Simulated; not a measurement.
Values are calculated unless marked as measured or tabulated.
Species: Cu3+. Configuration: [Ar] 3d8. Code: a radial shooting solver on a logarithmic mesh with Libxc functionals. Model: non-relativistic Kohn-Sham, PBE, spin-polarised, spherical densities, point nucleus; open shells are filled with parallel spins first.

Unscreened Slater integrals over Kohn-Sham orbitals (eV). They are taken over the spin-up orbitals. Empty in this configuration: 4s.

| integral | value |
|---|---|
| F0(3d,3d) | 29.705 |
| F2(3d,3d) | 13.827 |
| F4(3d,3d) | 8.6179 |
| F0(3d,3p) | 31.276 |
| F2(3d,3p) | 14.836 |
| G1(3d,3p) | 18.271 |
| G3(3d,3p) | 11.135 |
| F0(3d,3s) | 31.741 |
| G2(3d,3s) | 13.846 |
| F0(3d,4s) | 14.769 |
| G2(3d,4s) | 1.6518 |
| F0(3p,3p) | 33.257 |
| F2(3p,3p) | 16.642 |
| F0(3p,3s) | 33.759 |
| G1(3p,3s) | 22.349 |
| F0(3p,4s) | 14.998 |
| G1(3p,4s) | 1.0525 |
| F0(3s,3s) | 34.310 |
| F0(3s,4s) | 15.046 |
| G0(3s,4s) | 0.76776 |
| F0(4s,4s) | 11.777 |

Derived for the open shells (J is the average intra-shell exchange parameter used in DFT+U). 3d: Racah B = F2/49 - 5 F4/441 = 0.1845 eV, C = 35 F4/441 = 0.6840 eV, C/B = 3.71, F4/F2 = 0.623, J = (F2 + F4)/14 = 1.603 eV.

Timing: the calculation behind this took 0.14 s of wall time on one thread (processor not recorded).
